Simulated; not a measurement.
The numbers below are computed, except where a source is named.
Cm3+, configuration [Hg] 5f7 6p5.75 7p0.25 (fractional occupations, a model configuration). Code: a radial shooting solver on a logarithmic mesh with Libxc functionals. Model: scalar-relativistic Kohn-Sham, Wu-Cohen GGA, spin-unpolarised, spherical densities, point nucleus.

Normalised radial functions P(r) = r R(r), r in bohr:

```
   r/bohr * 5d, o 5f (the largest magnitude, 1.29, reaches the edge; | marks zero, & curves that meet)
0.0006142                             &
0.0008458                             &
 0.001165                             &
 0.001604                             &
 0.002191                             &
 0.003018                             &
 0.004156                             &
 0.005723                             &
 0.007882                             &
  0.01085                             &
  0.01495                             o*
  0.02058                             o *
  0.02812                             o  *
  0.03873                             o    *
  0.05333                             |o      *
  0.07345                             | o        *
   0.1011                             |   o     *
   0.1393                             | *     o
   0.1918                   *         |         o
   0.2642              *              |         o
   0.3609                       *     |  o
    0.497                     o       |             *
   0.6844            o                |                          *
   0.9425        o                    |                      *
    1.298            o                |          *
    1.787                  o          |  *
    2.462                        o    *
     3.39                           o *
    4.631                             &
    6.378                             &
    8.783                             &
     12.1                             &
```

5d: eigenvalue -146.56 eV, 2 radial nodes at r = 0.147, 0.398 bohr, <r> = 0.804 bohr, 90 % of the charge inside 1.17 bohr. 5f: eigenvalue -32.163 eV, 1 radial node at r = 0.400 bohr, <r> = 1.19 bohr, 90 % of the charge inside 1.89 bohr.

The run behind this took 0.29 s on one thread (processor not recorded).
